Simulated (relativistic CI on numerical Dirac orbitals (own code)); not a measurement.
# Radial parameters of Bk XXIII

Method of calculation: Dirac-Coulomb-Breit CI, KLI orbitals optimised for each configuration, a model potential for QED, unscaled Slater integrals (own radial code, finite nucleus).

Slater integrals F^k, G^k are unscaled and averaged over j, outside the closed core [Kr] 4d10 4f14; ζ comes from projecting the Hamiltonian with its Breit term on Σ l·s of the shell.

- 5s2.5p6.5d7: F^2(5d,5d) = 146320, F^4(5d,5d) = 101040, ζ(5d) = 45698 cm⁻¹; <r>(5d) = 0.716, <r^2>(5d) = 0.576 (bohr units).
- 5s2.5p6.5d6.5f: F^2(5d,5d) = 146420, F^4(5d,5d) = 101110, ζ(5d) = 45920, F^2(5d,5f) = 134280, F^4(5d,5f) = 91339, G^1(5d,5f) = 166330, G^3(5d,5f) = 106300, G^5(5d,5f) = 77460, ζ(5f) = 6674.4 cm⁻¹; <r>(5d) = 0.7153, <r^2>(5d) = 0.5749, <r>(5f) = 0.8037, <r^2>(5f) = 0.7318 (bohr units).
- 5s2.5p5.5d8: ζ(5p) = 462640, F^2(5d,5d) = 146420, F^4(5d,5d) = 101110, F^2(5p,5d) = 151800, G^1(5p,5d) = 187780, G^3(5p,5d) = 119870, ζ(5d) = 45942 cm⁻¹; <r>(5p) = 0.6438, <r^2>(5p) = 0.4643, <r>(5d) = 0.7154, <r^2>(5d) = 0.575 (bohr units).

(1) Give the Racah parameters of the d shell in 5s2.5p6.5d7.

Averages of the first 10 configurations, taken without configuration mixing, which lowers the lowest level and can move excited configurations by several eV; other configurations of the list can lie among them:

```
    Configuration  Parity  States  Average energy above the lowest level (eV)
      5s2.5p6.5d7    even     120                                        20.2
   5s2.5p6.5d6.5f     odd    2940                                       166.4
      5s2.5p5.5d8     odd     270                                       179.7
   5s2.5p6.5d6.6s    even     420                                       156.8
      5s2.5p4.5d9    even     150                                       341.3
   5s2.5p6.5d6.5g    even    3780                                       296.4
       5s.5p6.5d8    even      90                                       317.4
   5s2.5p6.5d6.6p     odd    1260                                       210.4
  5s2.5p6.5d5.6s2    even     252                                       297.0
5s2.5p6.5d5.5f.6s     odd    7056                                       304.5
```

Answers

(1) B = F²/49 − 5F⁴/441 = 1840 cm⁻¹ and C = 35F⁴/441 = 8019 cm⁻¹.

The calculation behind this needed 2.5 s of wall time on one thread (processor not recorded).
